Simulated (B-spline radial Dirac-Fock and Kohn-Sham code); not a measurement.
The computed values come from a radial B-spline solver: multi-electron Dirac-Fock with separately optimised hole states, Breit and Lamb-shift corrections added in first order. Free atoms and ions in their tabulated ground configurations, energies from the vacuum level.

Question: Order these levels by binding energy, lowest first.
A. Bh⁴⁺ 4p3/2
B. U 4p3/2
C. Yb⁴⁺ 3p1/2
D. Dy⁶⁺ 3p1/2
E. Re⁷⁺ 3d3/2
F. Ta⁶⁺ 3p1/2

Answer: B (1057.2 eV), A (1796.2 eV), D (1946.2 eV), E (2062.5 eV), C (2241.2 eV), F (2571.4 eV).

Question: Order these levels by binding energy, lowest first.
A. Xe⁴⁺ 2p1/2
B. Pr³⁺ 2p3/2
C. Am 3d3/2
D. I⁴⁺ 2p1/2
E. Pa⁶⁺ 3p3/2
F. Nd⁵⁺ 2p3/2

Answer: C (4102.2 eV), E (4262.1 eV), D (4910.2 eV), A (5158.2 eV), B (6001.0 eV), F (6287.6 eV).

Question: Order these levels by binding energy, lowest first.
A. Pu⁷⁺ 3p3/2
B. Pu⁶⁺ 3p1/2
C. Lr⁴⁺ 4s
D. Hs⁷⁺ 4p1/2
E. At⁺ 3p3/2
F. Lu⁷⁺ 3p1/2

Answer: C (2237.9 eV), F (2387.8 eV), D (2497.7 eV), E (3433.3 eV), A (4678.5 eV), B (5645.3 eV).
